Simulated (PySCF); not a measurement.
C7H15, charge +3, singlet, geometry from GFN2-xTB of the parent state (a state made from the parent by changing its charge); MP2/STO-3G run with PySCF.

Input for PySCF:
```python
from pyscf import gto, scf, mp

mol = gto.M(
    atom='''
C     3.474209    0.403589    0.073672
C     2.176338   -0.207391   -0.431003
C     1.073349   -0.142870    0.645131
C    -0.132206   -0.868273    0.377157
C    -1.449952   -0.417704    0.693344
C    -1.881565    0.236072   -0.687774
C    -3.305219    0.746197   -0.541357
H     3.885700   -0.169066    0.900778
H     3.323034    1.429202    0.400547
H     4.208222    0.412304   -0.727173
H     1.827867    0.348381   -1.303439
H     2.344375   -1.241541   -0.733475
H     1.489605   -0.691360    1.512766
H     0.894021    0.878642    0.993261
H    -0.038680   -1.789121   -0.193796
H    -1.490567    0.352939    1.461501
H    -2.158761   -1.220437    0.890888
H    -1.208321    1.059544   -0.922677
H    -1.829753   -0.507159   -1.482412
H    -3.384507    1.491218    0.245281
H    -3.591382    1.210642   -1.483760
H    -4.000571   -0.061908   -0.333311
''',
    basis='sto-3g',
    charge=3,
    spin=0,
    verbose=4,
)

mf = scf.RHF(mol)
mf.kernel()

pt = mp.MP2(mf)
pt.kernel()
print('E(MP2) = %.10f' % pt.e_tot)
```

The log (banner, timings and long lists left out):

```
PySCF version 2.14.0

[INPUT] verbose = 4
[INPUT] num. atoms = 22
[INPUT] num. electrons = 54
[INPUT] charge = 3
[INPUT] spin (= nelec alpha-beta = 2S) = 0
[INPUT] symmetry False subgroup None
[INPUT] Mole.unit = angstrom
[INPUT] Symbol           X                Y                Z      unit          X                Y                Z       unit  Magmom
[...]
nuclear repulsion = 305.821488144824
number of shells = 36
number of NR pGTOs = 150
number of NR cGTOs = 50
basis = sto-3g
ecp = {}

******** <class 'pyscf.scf.hf.RHF'> ********
method = RHF
initial guess = minao
damping factor = 0
level_shift factor = 0
DIIS = <class 'pyscf.scf.diis.CDIIS'>
diis_start_cycle = 1
diis_space = 8
diis_damp = 0
SCF conv_tol = 1e-09
SCF conv_tol_grad = None
SCF max_cycles = 50
direct_scf = True
direct_scf_tol = 1e-13
Set gradient conv threshold to 3.16228e-05
Initial guess from minao.
init E= -271.830578253157
[...]
cycle= 1 E= -268.672805916535  delta_E= 3.16  |g|= 0.813  |ddm|= 5.21
[...]
cycle= 2 E= -268.851243283702  delta_E= -0.178  |g|= 0.495  |ddm|= 1.68
[...]
cycle= 3 E= -268.939037723559  delta_E= -0.0878  |g|= 0.144  |ddm|= 0.809
[...]
cycle= 4 E= -268.946322493441  delta_E= -0.00728  |g|= 0.085  |ddm|= 0.313
[...]
cycle= 5 E= -268.949859983241  delta_E= -0.00354  |g|= 0.027  |ddm|= 0.158
[...]
cycle= 6 E= -268.950913731344  delta_E= -0.00105  |g|= 0.0132  |ddm|= 0.0808
[...]
cycle= 7 E= -268.951611476912  delta_E= -0.000698  |g|= 0.00957  |ddm|= 0.0859
[...]
cycle= 8 E= -268.952019821677  delta_E= -0.000408  |g|= 0.00795  |ddm|= 0.0653
[...]
cycle= 9 E= -268.952478262932  delta_E= -0.000458  |g|= 0.00641  |ddm|= 0.0858
[...]
cycle= 10 E= -268.952950035687  delta_E= -0.000472  |g|= 0.00531  |ddm|= 0.111
[...]
cycle= 11 E= -268.953268407769  delta_E= -0.000318  |g|= 0.00395  |ddm|= 0.105
[...]
cycle= 12 E= -268.953428378648  delta_E= -0.00016  |g|= 0.00349  |ddm|= 0.0853
[...]
cycle= 13 E= -268.95345959713  delta_E= -3.12e-05  |g|= 0.00488  |ddm|= 0.0546
[...]
cycle= 14 E= -268.953481709323  delta_E= -2.21e-05  |g|= 0.00269  |ddm|= 0.0199
[...]
cycle= 15 E= -268.95349030342  delta_E= -8.59e-06  |g|= 0.0016  |ddm|= 0.00938
[...]
cycle= 16 E= -268.953498477013  delta_E= -8.17e-06  |g|= 0.00132  |ddm|= 0.0114
[...]
cycle= 17 E= -268.95350690705  delta_E= -8.43e-06  |g|= 0.00103  |ddm|= 0.014
[...]
cycle= 18 E= -268.953516578683  delta_E= -9.67e-06  |g|= 0.00107  |ddm|= 0.0193
[...]
cycle= 19 E= -268.953526251302  delta_E= -9.67e-06  |g|= 0.000303  |ddm|= 0.031
[...]
cycle= 20 E= -268.953527628037  delta_E= -1.38e-06  |g|= 0.000152  |ddm|= 0.0142
[...]
cycle= 21 E= -268.953527693394  delta_E= -6.54e-08  |g|= 8.35e-05  |ddm|= 0.00178
[...]
cycle= 22 E= -268.953527727529  delta_E= -3.41e-08  |g|= 7.54e-05  |ddm|= 0.00075
[...]
cycle= 23 E= -268.953527761547  delta_E= -3.4e-08  |g|= 6.82e-05  |ddm|= 0.00089
[...]
cycle= 24 E= -268.953527806328  delta_E= -4.48e-08  |g|= 3.51e-05  |ddm|= 0.00145
[...]
cycle= 25 E= -268.953527819107  delta_E= -1.28e-08  |g|= 2.03e-05  |ddm|= 0.000863
[...]
cycle= 26 E= -268.953527823196  delta_E= -4.09e-09  |g|= 1.3e-05  |ddm|= 0.000416
[...]
cycle= 27 E= -268.953527825025  delta_E= -1.83e-09  |g|= 9.55e-06  |ddm|= 0.000293
[...]
cycle= 28 E= -268.953527825413  delta_E= -3.88e-10  |g|= 6.63e-06  |ddm|= 0.000106
[...]
Extra cycle  E= -268.953527825491  delta_E= -7.81e-11  |g|= 5.17e-06  |ddm|= 2.13e-05
converged SCF energy = -268.953527825491

******** <class 'pyscf.mp.mp2.RMP2'> ********
nocc = 27, nmo = 50
E(RMP2) = -269.431273698808  E_corr = -0.477745873317207
E(SCS-RMP2) = -269.457498944789  E_corr = -0.50397111929773
E_corr(same-spin) = -0.0799891484802908
E_corr(oppo-spin) = -0.397756724836916
E(MP2) = -269.4312736988
```
